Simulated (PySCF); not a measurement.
The metal is changed in MF3. Isolated molecules, 0 K electronic values unless said otherwise. Multiplicities are imposed; where one is given, others were not computed.

The highest occupied spin orbital from two functionals at the same geometries (TPSS-D3(BJ)/def2-SVP), both in PySCF: PBE-D3(BJ)/def2-TZVP and B3LYP-D3(BJ)/def2-TZVP. B3LYP has the VWN-RPA correlation part, as in Gaussian. 

```
species                            PBE-D3(BJ)/def2-TZVP (eV)  B3LYP-D3(BJ)/def2-TZVP (eV)
---------------------------------  -------------------------  ---------------------------
M = Fe, multiplicity 4                                 -6.72                        -9.15
M = Zr, multiplicity 2                                 -4.87                        -5.80
M = Pd, multiplicity 2 ([Pd(F)3])                      -7.79                        -9.72
M = Pt, multiplicity 2 ([Pt(F)3])                      -7.32                        -9.04
```

Over these rows, drawn at random from the members with no instability flagged (it was tested for open shells, ions and some series alone), PBE minus B3LYP-D3(BJ): mean +1.75 eV, from +0.93 eV to +2.42 eV.
